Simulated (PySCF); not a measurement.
Method used: PySCF 2.14.0, delta-SCF UKS SCAN, pcX-2 on the ionised atom (unc-x2c-TZVPall on a metal), pcseg-1 elsewhere, spin-free X2C. Geometries: PBE0-D3(BJ)/def2-SVP; isolated species, one conformer each. Values against the vacuum level. For 2p shells one spin-free hole was relaxed; a mean-field spin–orbit operator and the ground-state splitting of the three 2p orbitals were then diagonalised within the shell. The shell's mean is (2 × 2p3/2 + 2p1/2)/3, and the degeneracies 2j + 1 give areas of 2:1.

Question: Order these sites by rising Si 1s binding energy.
A. Silicon in `C=C[Si](C=C)(C=C)N(C)CC`
B. Silicon in `[O+]#[C-]->[Cu][SiH3]`
C. Silicon in `C[Si](C)(C)N=C=S`

Answer: B (1845.14 eV), A (1845.81 eV), C (1846.89 eV).

From the lowest up, the atoms are bonded to: 3 H and Cu (1845.14); N and 3 C (1845.81); N and 3 C (1846.89).

Question: Order these sites by rising Si 2p3/2 binding energy.
A. Silicon in `[O+]#[C-]->[Cu][SiH3]`
B. Silicon in `S=C=N[Si](C)(C)C`
C. Silicon in `C=C[Si](C=C)(C=C)N(C)CC`

Answer: A (105.39 eV), C (105.88 eV), B (106.91 eV).

From the lowest up, the atoms are bonded to: 3 H and Cu (105.39); N and 3 C (105.88); N and 3 C (106.91).

Timing: 3 timed runs behind this (inputs of 7 to 28 atoms) took 24 to 88 s of wall time each, on 1 to 2 threads of AMD EPYC 9R45 (where recorded). Some hosts were shared, so the times are rough.
